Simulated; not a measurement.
# Counterpoise correction, worked out

The pair of CH$_{4}$S (SMILES CS, atoms 1–6) and BH$_{3}$O$_{3}$ (SMILES OB(O)O, atoms 7–13), both closed shells, in one local arrangement (a lower one may exist), relaxed at PBE0-D4/def2-TZVP:

C1  (-0.478, -0.255, -2.178)
S2  (0.627, 1.160, -1.978)
H3  (-0.153, -0.892, -2.999)
H4  (-1.461, 0.153, -2.414)
H5  (-0.537, -0.824, -1.251)
H6  (1.688, 0.474, -1.524)
O7  (-0.414, 0.123, 3.086)
B8  (-0.052, 0.240, 1.769)
O9  (-0.358, 1.401, 1.149)
O10  (0.591, -0.757, 1.055)
H11  (-0.202, -0.715, 3.497)
H12  (-0.050, 1.436, 0.228)
H13  (0.800, -1.545, 1.559)
(Å)

Computed with an electronic-structure code (basis: def2-TZVPPD); correlated methods freeze the cores.

CCSD(T) total energies in eV:

| system | geometry | basis functions | energy |
| --- | --- | --- | --- |
| pair | pair | all | -18785.15049 |
| CH$_{4}$S | as in the pair | all (partner as ghosts) | -11923.18959 |
| BH$_{3}$O$_{3}$ | as in the pair | all (partner as ghosts) | -6861.74198 |
| CH$_{4}$S | as in the pair | its own | -11923.16256 |
| BH$_{3}$O$_{3}$ | as in the pair | its own | -6861.72564 |
| CH$_{4}$S | free (PBE0-D4 minimum) | its own | -11923.16571 |
| BH$_{3}$O$_{3}$ | free (PBE0-D4 minimum) | its own | -6861.73670 |

**Question.** Work out the interaction energy with and without the counterpoise correction, the superposition error, and the binding energy from the relaxed fragments.

**Answer.** Without correction: -18785.15049 − (-11923.16256) − (-6861.72564) = -0.26229 eV.
With correction (each fragment in the whole basis): -18785.15049 − (-11923.18959) − (-6861.74198) = -0.21892 eV = -5.05 kcal/mol.
The superposition error is the difference, 0.04337 eV, 17 % of the uncorrected value: each fragment borrows its partner's functions.
Deformation from the free shapes: 0.00315 eV for CH$_{4}$S and 0.01106 eV for BH$_{3}$O$_{3}$.
Binding energy from relaxed fragments: -0.21892 + 0.00315 + 0.01106 = -0.20471 eV = -4.72 kcal/mol (electronic, without zero-point energy; negative means bound). For comparison, the corrected interaction energy by CCSD(T) at an estimated basis limit (MP2 extrapolated from triple and quadruple zeta, plus CCSD(T) − MP2 in triple zeta) is -0.242 eV; triple zeta with the correction binds less.

No T1 diagnostic of these runs exceeds 0.013.

For scale, one of the runs: CCSD(T)/def2-TZVPPD, 364 basis functions, launched by `dft run in.yaml --threads 2 --pin off --events-out ev --progress --plain --max-ram 32768MiB --backend cuda --devices 0, --max-vram 18GiB`. Time: 8.5 s of wall clock on 2 CPU threads and a share of one NVIDIA H100; the host was shared. Peak host memory: 0.84 GiB.
